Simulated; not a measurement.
Kinetic energies: the exact non-interacting value of the Kohn-Sham orbitals and orbital-free approximations, as 100 (|E| - |E exact|)/|E exact|, negative where the magnitude is too small. Species: Sn2+ [Kr] 4d10 5s2; Be+ [He] 2s1; Sb [Kr] 4d10 5s2 5p3; Ra [Rn] 7s2. Method: non-relativistic Kohn-Sham, exchange-only PBE, spin-polarised, spherical densities, point nucleus; computed with a radial shooting solver on a logarithmic mesh with Libxc functionals. Every spin shell is full or empty, so the densities are truly spherical. Functionals are evaluated on that one density, not self-consistently.

| functional | Sn2+ | Be+ | Sb | Ra |
|---|---|---|---|---|
| exact (hartree) | 6021.49 | 14.2456 | 6312.75 | 23092.7 |
| Thomas-Fermi | -5.29 | -10.09 | -5.26 | -4.46 |
| TF + vW | +36.28 | +85.77 | +36.03 | +29.82 |
| TF + vW/5 | +3.02 | +9.08 | +3.00 | +2.39 |
| APBEK | +0.13 | +0.33 | +0.13 | +0.06 |
| Thakkar | -0.56 | +0.61 | -0.57 | -0.79 |
| PG1 | +15.08 | +49.25 | +14.95 | +11.96 |
| DePristo-Kress | -0.09 | -0.19 | -0.09 | -0.19 |
| Ernzerhof | -0.39 | +3.34 | -0.40 | -0.45 |

Timing: 4 timed runs behind this took 0.13 to 0.44 s of wall time each, on one thread (processor not recorded).
